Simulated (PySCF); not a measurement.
CH5GaS2. Atoms are numbered in the order given.

```xyz
9

Ga     0.2862    -0.0729    -0.0199
C      2.1827    -0.5820    -0.1405
H      2.2722    -1.6787    -0.0956
H      2.7430    -0.1578     0.7066
H      2.6274    -0.2277    -1.0815
S     -0.8373    -0.3862     1.8775
H     -2.0148     0.0931     1.4159
S     -0.7647     0.8101    -1.7728
H     -1.9646     0.9403    -1.1621
```

Geometry optimised at B3LYP-D3(BJ)/def2-SVP. The structure was generated by enumeration; whether it is a known compound was not checked. The values are those of a single conformer.

Calculation: PBE/def2-TZVP in PySCF.

ESP charges are fitted to the potential on shells at 1.4 to 2.0 van der Waals radii. Atomic charges (e):

```
atom  ESP fit  meta-Löwdin    IAO
----  -------  -----------  -----
Ga1      0.35         0.45   0.57
C2      -0.13        -0.55  -0.72
H3       0.05         0.14   0.17
H4       0.05         0.14   0.17
H5       0.06         0.14   0.17
S6      -0.35        -0.27  -0.29
H7       0.17         0.11   0.11
S8      -0.35        -0.27  -0.29
H9       0.17         0.11   0.11
```
